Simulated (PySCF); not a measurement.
**Question.** What does the PBE0-D3(BJ)/def2-SVP structure of In(NHMe2)H3, `[H][In]([H])([H])<-[NH](C)C` look like in three dimensions?

**Answer.** 
```
atom  x, y, z in Å
In1    0.148    0.293   -2.031
N2     0.172    0.310    0.358
C3     0.950   -0.809    0.876
C4    -1.186    0.358    0.888
H5     0.649    1.182    0.586
H6     1.972   -0.767    0.476
H7     0.495   -1.753    0.541
H8     0.993   -0.814    1.980
H9    -1.204    0.391    1.992
H10   -1.708    1.240    0.492
H11   -1.735   -0.536    0.558
H12    1.880    0.314   -2.250
H13   -0.748    1.776   -2.240
H14   -0.696   -1.228   -2.183
```

Orientation and origin are arbitrary. Atoms count from 1 in this order. N2 (nitrogen bonded to 2 C, In and H) is distorted tetrahedral (angles from 103.6° to 113.1°). In1 (indium bonded to N and 3 H) has angles from 95.6° to 118.9°. Of the pairs four or more bonds apart, H8···H9 is among the closest relative to their van der Waals radii: 2.51 Å, 104 % of the sum of Bondi's values.

Bonds between heavy atoms (Å): In1–N2 2.389, N2–C3 1.458, N2–C4 1.458.

Method used: PySCF, PBE0-D3(BJ)/def2-SVP geometry optimisation, gas phase, def2 core potentials past Kr.

Point group: Cs (tolerance 0.08 Å). Not checked by PBE0-D3(BJ)/def2-SVP frequencies.

The PBE0-D3(BJ)/def2-SVP geometry optimisation behind this (14 atoms in its input) took 52 s of wall time on one thread of Arm Neoverse V1, with a peak memory of 0.48 GiB. The host was shared with other jobs.
